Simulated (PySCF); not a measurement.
NICS in rings of unrelated molecules.

Probes without a nucleus sit at each ring's centroid and 1 Å off its mean plane on both sides; NICS is minus the shielding there, NICSzz its component along the normal. Level: GIAO PBE0/pcSseg-1 (PySCF, non-relativistic, gas phase) on the GFN2-xTB geometries, one conformer each. Atom numbers follow the mapped SMILES.

Problem. Order these rings by mean NICS(1)zz, lowest (most negative) first (ppm).
A. ring C2–C3–C4–C5–N6 in `[CH3:1][C@@H:2]1[CH2:3][CH2:4][CH2:5][N:6]1[SiH3:7]`
B. ring Si3–C4–C5–C7 in `[CH3:1][NH:2][Si@H:3]1[CH2:4][C@@H:5]([CH3:6])[CH2:7]1`
C. ring C3–C4–C5–C6–S7 in `[S-:1][C:2]1([c:3]2[cH:4][cH:5][cH:6][s:7]2)[CH2:8][CH2:9]1` (charge -1)
D. ring C3–C4–C5–O9 in `[CH3:1][S:2][C@@H:3]1[CH2:4][C@:5]([F:6])([CH2:7][OH:8])[O:9]1`
E. ring C3–C4–P6 in `[CH2:1]=[CH:2][C:3]1=[C:4]([CH3:5])[P:6]1[CH2:7][S:8][CH3:9]`
F. ring C5–C6–C7–C8–S9 in `[O:1]=[P@:2]([O-:3])([OH:4])[c:5]1[cH:6][cH:7][cH:8][s:9]1` (charge -1)

Solution. F (-26.3), C (-22.3), E (-19.4), A (-5.1), D (1.8), B (3.5).

```csv
SMILES,ring,NICS(0),NICS(1),NICS(1)zz,HOMA,rms pucker (Å),ring atoms with four or more neighbours
O=[P@]([O-])(O)c1cccs1,5-membered ring with S; formal bonds all aromatic,-12.5,-11.4,-26.3,0.78,0.00,0
[S-]C1(c2cccs2)CC1,5-membered ring with S; formal bonds all aromatic,-11.0,-10.2,-22.3,0.71,0.00,0
C=CC1=C(C)P1CSC,"3-membered ring with P; formal bonds 1 double, 2 single",-29.0,-9.5,-19.4,-1.00,0.00,0
C[C@@H]1CCCN1[SiH3],5-membered ring with N; formal bonds all single,-7.3,-3.9,-5.1,–,0.17,4
CS[C@@H]1C[C@](F)(CO)O1,4-membered ring with O; formal bonds all single,-2.4,-0.3,1.8,–,0.00,3
CN[Si@H]1C[C@@H](C)C1,4-membered ring with Si; formal bonds all single,-0.6,-1.5,3.5,–,0.09,4
```

NICS(0) gives another order. The isotropic NICS(1) gives another order. HOMA uses Krygowski's 1993 parameters; it is left out where a ring has a four-coordinate atom, a triple bond, no multiple bond or a kind of bond without parameters. NICS(1) and NICS(1)zz are means over the two faces.

Time and hardware: 6 timed runs behind this (PBE0/pcSseg-1 NMR shielding; inputs of 13 to 20 atoms) needed 42 s to 2.2 min of wall time each (median 85 s), on one thread of various Arm Neoverse and Intel Xeon processors (where recorded). Some hosts were shared with other jobs.
